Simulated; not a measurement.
Species: Ra II. Configuration: [Rn] 7s1. All-electron calculation, non-relativistic Kohn-Sham, exchange-only LDA, spin-polarised, spherical densities, point nucleus; open shells are filled with parallel spins first (spin-orbit coupling, left out, can overturn this in heavy ions); relativity is left out, which matters for an element this heavy. Program: a radial shooting solver on a logarithmic mesh with Libxc functionals.

Unscreened Slater integrals over Kohn-Sham orbitals (eV). They are taken over the spin-up orbitals.

| integral | value |
|---|---|
| F0(7s,7s) | 5.1274 |
| F0(7s,6p) | 6.2847 |
| G1(7s,6p) | 0.49066 |
| F0(7s,6s) | 6.3778 |
| G0(7s,6s) | 0.27527 |
| F0(7s,5d) | 6.6768 |
| G2(7s,5d) | 0.18942 |
| F0(6p,6p) | 11.386 |
| F2(6p,6p) | 6.2071 |
| F0(6p,6s) | 12.102 |
| G1(6p,6s) | 8.2173 |
| F0(6p,5d) | 14.038 |
| F2(6p,5d) | 4.3809 |
| G1(6p,5d) | 1.2157 |
| G3(6p,5d) | 1.1811 |
| F0(6s,6s) | 13.015 |
| F0(6s,5d) | 15.696 |
| G2(6s,5d) | 1.8751 |
| F0(5d,5d) | 24.816 |
| F2(5d,5d) | 13.165 |
| F4(5d,5d) | 8.9386 |

Time and hardware: the run behind this needed 0.26 s on one thread (processor not recorded).
